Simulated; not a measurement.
Results of a calculation; reference values are marked as such.
Q: Coulomb parameter of the 6d shell of the seaborgium ion Sg3+ in the model configuration [Rn] 5f14 6d2 7p1, as a second difference U = [E(n + 0.5) + E(n - 0.5) - 2 E(n)] / (0.5)^2 with all orbitals relaxed. "Bare": the charge of the atom changes with n. "Screened": the 7p shell takes up the change at fixed total charge, which measures U(6d,6d) + U(7p,7p) - 2 U(6d,7p). Level of theory: scalar-relativistic Kohn-Sham, r2SCAN, spin-unpolarised, spherical densities, finite nucleus; meta-GGA in the generalised Kohn-Sham scheme; Fermi nuclear charge, rms radius 5.97 fm (estimated from 0.836 A^(1/3) + 0.57 fm) (a radial shooting solver on a logarithmic mesh with Libxc functionals). Estimate both.

A: U(bare) = 10.684 eV, U(screened by 7p) = 0.990 eV, against the Slater integral F0(6d,6d) = 12.784 eV with frozen orbitals.

Time and hardware: 5 timed runs behind this took 0.18 to 0.2 s of wall time each (median 0.2 s), on one thread (processor not recorded).
